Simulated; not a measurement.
Relaxation of S3Si2 (start arrangement: planar ring, atoms in the order Si-Si-S-S-S). Method: PBE-D3(BJ)/def2-TZVP, restricted as run.

Input:
```yaml
crystal:
  periodic: [false, false, false]
  atoms:
    - { symbol: Si, position_ang: [1.8946, 0.0, 0.0] }
    - { symbol: Si, position_ang: [0.5855, 1.8019, 0.0] }
    - { symbol: S, position_ang: [-1.5327, 1.1136, 0.0] }
    - { symbol: S, position_ang: [-1.5327, -1.1136, 0.0] }
    - { symbol: S, position_ang: [0.5855, -1.8019, 0.0] }
basis:
  gaussian: { orbitals: def2-TZVP }
hamiltonian:
  xc: pbe
  dispersion: d3bj
magnetization:
  spin_polarized: false
relax:
  f_tol: 0.004
  max_steps: 150
  escape_saddle: false
```

Output:

```
[...]
integrals: 0.14 GiB planned
1287 factors; their error is unknown
mean field: 0.80 GiB planned
mean field evaluation 1: about -48239.4708 eV, gradient 2.0e1 eV
mean field evaluation 2: about -48222.7870 eV, gradient 6.6e1 eV
mean field evaluation 4: about -48240.8390 eV, gradient 4.6e0 eV
mean field evaluation 8: about -48240.9238 eV, gradient 1.6e-1 eV
mean field evaluation 16: about -48240.9034 eV, gradient 1.5e-4 eV
mean field evaluation 32: about -48238.5305 eV, gradient 7.1e-3 eV
mean field -48240.90336260 eV, -1772.8204997169 hartree, gradient 2.6e-5 eV, S^2 0.000000; 4 other end points of the search recorded, 0 dependent functions left out
the calculation of the forces begins
reference -48240.90339568 eV, -1772.8205009326 hartree; 38, 38 occupied and 147, 147 virtual orbitals, 1287 factors
relax step   1: F+E_penalty+E_count = -48241.21588083 eV  Δ(F+E_penalty+E_count) = +0.000e0 eV  max|allowed force component| = 2.677e0 eV/Å  Δτ_max = 0.0000 Å  (135 SCF iters, accepted)
these checks for a lower state are left out or cut short: starts, cluster_reference, orbital_swaps, neighbouring_geometries, increment
integrals: 0.14 GiB planned
1287 factors; their error is unknown
mean field: 0.80 GiB planned
mean field -48241.43066306 eV, -1772.8398776513 hartree, gradient 1.4e-5 eV, S^2 0.000000; 0 other end points of the search recorded, 0 dependent functions left out
the calculation of the forces begins
reference -48241.43069653 eV, -1772.8398788812 hartree; 38, 38 occupied and 147, 147 virtual orbitals, 1287 factors
relax step   2: F+E_penalty+E_count = -48241.74854412 eV  Δ(F+E_penalty+E_count) = -5.327e-1 eV  max|allowed force component| = 1.467e0 eV/Å  Δτ_max = 0.1983 Å  (40 SCF iters, accepted)
these checks for a lower state are left out or cut short: starts, cluster_reference, orbital_swaps, neighbouring_geometries, increment
integrals: 0.14 GiB planned
1287 factors; their error is unknown
mean field: 0.81 GiB planned
mean field -48241.62958342 eV, -1772.8471878399 hartree, gradient 1.6e-5 eV, S^2 0.000000; 0 other end points of the search recorded, 0 dependent functions left out
the calculation of the forces begins
reference -48241.62961627 eV, -1772.8471890471 hartree; 38, 38 occupied and 147, 147 virtual orbitals, 1287 factors
relax step   3: F+E_penalty+E_count = -48241.95216734 eV  Δ(F+E_penalty+E_count) = -2.036e-1 eV  max|allowed force component| = 5.908e-1 eV/Å  Δτ_max = 0.1294 Å  (34 SCF iters, accepted)
these checks for a lower state are left out or cut short: starts, cluster_reference, orbital_swaps, neighbouring_geometries, increment
integrals: 0.14 GiB planned
1287 factors; their error is unknown
mean field: 0.81 GiB planned
mean field evaluation 64: about -48241.6754 eV, gradient 2.8e-2 eV
mean field -48241.65854244 eV, -1772.8482520639 hartree, gradient 2.6e-5 eV, S^2 0.000000; 0 other end points of the search recorded, 0 dependent functions left out
the calculation of the forces begins
reference -48241.65857541 eV, -1772.8482532756 hartree; 38, 38 occupied and 147, 147 virtual orbitals, 1287 factors
relax step   4: F+E_penalty+E_count = -48241.97950567 eV  Δ(F+E_penalty+E_count) = -2.734e-2 eV  max|allowed force component| = 2.224e-1 eV/Å  Δτ_max = 0.0236 Å  (33 SCF iters, accepted)
these checks for a lower state are left out or cut short: starts, cluster_reference, orbital_swaps, neighbouring_geometries, increment
integrals: 0.14 GiB planned
1287 factors; their error is unknown
mean field: 0.81 GiB planned
mean field -48241.66153341 eV, -1772.8483619803 hartree, gradient 1.7e-5 eV, S^2 0.000000; 0 other end points of the search recorded, 0 dependent functions left out
the calculation of the forces begins
reference -48241.66156632 eV, -1772.8483631895 hartree; 38, 38 occupied and 147, 147 virtual orbitals, 1287 factors
relax step   5: F+E_penalty+E_count = -48241.98323469 eV  Δ(F+E_penalty+E_count) = -3.729e-3 eV  max|allowed force component| = 1.209e-2 eV/Å  Δτ_max = 0.0154 Å  (33 SCF iters, accepted)
these checks for a lower state are left out or cut short: starts, cluster_reference, orbital_swaps, neighbouring_geometries, increment
integrals: 0.14 GiB planned
1287 factors; their error is unknown
mean field: 0.81 GiB planned
mean field -48241.66155127 eV, -1772.8483626367 hartree, gradient 4.2e-5 eV, S^2 0.000000; 0 other end points of the search recorded, 0 dependent functions left out
the calculation of the forces begins
reference -48241.66158418 eV, -1772.8483638459 hartree; 38, 38 occupied and 147, 147 virtual orbitals, 1287 factors
relax step   6: F+E_penalty+E_count = -48241.98325925 eV  Δ(F+E_penalty+E_count) = -2.455e-5 eV  max|allowed force component| = 7.204e-4 eV/Å  Δτ_max = 0.0013 Å  (23 SCF iters, accepted)
integrals: 0.14 GiB planned
1287 factors; their error is unknown
mean field: 0.81 GiB planned
mean field evaluation 96: about -48241.6615 eV, gradient 2.4e-2 eV
mean field -48241.66155127 eV, -1772.8483626367 hartree, gradient 4.2e-5 eV, S^2 0.000000; 1 other end points of the search recorded, 0 dependent functions left out
the calculation of the forces begins
reference -48241.66158418 eV, -1772.8483638459 hartree; 38, 38 occupied and 147, 147 virtual orbitals, 1287 factors
Total energy: -48241.98329215 eV, -1772.8601863958 hartree
Atom 0 at     1.919798    -0.109284     0.000000 Å, force    -0.000324     0.000488     0.000000 eV/Å
Atom 1 at     0.489342     1.859571    -0.000000 Å, force     0.000361    -0.000467    -0.000000 eV/Å
Atom 2 at    -1.414794     0.991805     0.000000 Å, force    -0.000626     0.000430     0.000000 eV/Å
Atom 3 at    -1.500243    -1.090019     0.000000 Å, force     0.000387     0.000269     0.000000 eV/Å
Atom 4 at     0.506096    -1.652073    -0.000000 Å, force     0.000202    -0.000720    -0.000000 eV/Å
Dipole moment:     0.022293     0.016198     0.000000 e Å
```

Vibrations at the relaxed geometry, end of the output:

```
integrals: 0.14 GiB planned
1287 factors; their error is unknown
mean field: 0.81 GiB planned
mean field -48241.66156703 eV, -1772.8483632158 hartree, gradient 8.6e-7 eV, S^2 0.000000; 0 other end points of the search recorded, 0 dependent functions left out
the calculation of the forces begins
reference -48241.66159994 eV, -1772.8483644251 hartree; 38, 38 occupied and 147, 147 virtual orbitals, 1287 factors
Total energy: -48241.98329215 eV, -1772.8601863958 hartree
Atom 0 at     1.919798    -0.109284     0.000000 Å, force    -0.000330     0.000486    -0.000000 eV/Å
Atom 1 at     0.489342     1.859571     0.000000 Å, force     0.000360    -0.000464    -0.000000 eV/Å
Atom 2 at    -1.414794     0.991805     0.000000 Å, force    -0.000619     0.000422     0.000000 eV/Å
Atom 3 at    -1.500243    -1.090019     0.000000 Å, force     0.000378     0.000274    -0.000000 eV/Å
Atom 4 at     0.506096    -1.652073     0.000000 Å, force     0.000210    -0.000719     0.000000 eV/Å
Dipole moment:     0.022293     0.016197    -0.000000 e Å
Vibrations: 159.74 164.64 220.70 296.04 353.51 356.35 422.29 488.70 496.55 cm⁻¹, zero-point energy 0.183405 eV
```

Outcome: the network of the start is kept, and the end is planar, 5 bonds (3 S with 2 neighbours, 2 Si with 2 neighbours); minimum. The multiplicity was held at 1; other spin states were not compared, and one may lie lower. Another start of this set ends 41.4 kcal/mol lower at this level (planar, 5 bonds (3 S with 2 neighbours, 2 Si with 2 neighbours); C2v). Bonds are judged by distance (1.2 times the sum of covalent radii, 1.32 for bridging hydrogen, 1.5 where pieces are held stiffly; atoms across a flat four-ring of two O, N, S or halogen bridges, and doubly bridged s-block atoms, are not joined).
